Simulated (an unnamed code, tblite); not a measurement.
Spin states of V(CO)6 (VC6O6), formally d⁵, each relaxed with PBE-D4/def2-SVP in the unnamed code. Electronic energies in the gas phase.

The xTB rows come from tblite.

Doublet geometry:

```xyz
13

V    -0.0003    0.0004    0.0019
C     0.7723   -0.4062    1.7885
O     1.2342   -0.6373    2.8244
C    -0.7690    0.4033   -1.7865
O    -1.2252    0.6286   -2.8263
C    -1.8728    0.0845    0.6650
O    -2.9662    0.1439    1.0403
C     1.8703   -0.0810   -0.6663
O     2.9611   -0.1386   -1.0495
C    -0.1258   -1.9104   -0.5327
O    -0.1944   -3.0203   -0.8542
C     0.1242    1.9114    0.5374
O     0.1916    3.0216    0.8579
```

Quartet geometry:

```xyz
13

V    -0.259   -0.103    0.333
C    -0.065    1.854    0.682
O     0.043    2.987    0.890
C     0.026   -1.814   -0.642
O     0.201   -2.804   -1.220
C     1.479    0.764   -1.920
O     1.927    0.011   -2.663
C    -1.434   -0.426    1.946
O    -2.102   -0.594    2.872
C    -1.605    0.356   -1.062
O    -2.393    0.616   -1.872
C     1.562   -0.348    1.101
O     2.619   -0.500    1.554
```

Run but left out: HF/STO-3G, HF/def2-SVP, MP2/def2-SVP (doublet: ⟨S²⟩ 1.19 to 2.35, where a pure state has 0.75).

Only these spin states were relaxed. A sextet, which d5 allows, wasn't run and may lie lower. The quartet has other bonds than the doublet, so the gap mixes isomer and spin.

```csv
level,quartet − doublet (kcal/mol),lowest of these
GFN1-xTB,42.3,doublet
GFN2-xTB,57.1,doublet
LDA (SPW92)/def2-TZVP,59.7,doublet
PBE-D4/def2-TZVP,48.0,doublet
r2SCAN-D4/def2-TZVP,44.8,doublet
B97M-V/def2-TZVP,40.9,doublet
PBE0-D4/def2-TZVP,42.4,doublet
```

```
  state  donor atoms  mean metal–ligand distance (Å)  range (Å)  Mulliken spin on the metal (PBE0)
doublet            6                           1.988  1.99–1.99                               0.94
quartet            5                           1.998  1.99–2.02                               2.47
```

⟨S²⟩ at PBE0-D4/def2-TZVP: doublet 0.76 (pure 0.75), quartet 3.79 (pure 3.75).

Change of the quartet − doublet gap on mixing in exact exchange, in kcal/mol: PBE to PBE0 (25 % exact exchange) -5.6.

The xTB methods have no spin-polarisation term.

Time and hardware: 16 timed runs behind this (inputs of 13 atoms), on Intel Xeon Platinum 8375C. Among them: r2SCAN-D4/def2-TZVP single point in the unnamed code (2 runs), 20 to 26 s each on 4 threads; B97M-V/def2-TZVP single point in the unnamed code (2 runs), 31 to 38 s each on 4 threads; PBE-D4/def2-SVP relaxation in the unnamed code (2 runs), 14 s to 1.9 min each on 4 threads. Each time covers all that its run computed. The hosts were shared with other jobs. The unnamed code was a development build.
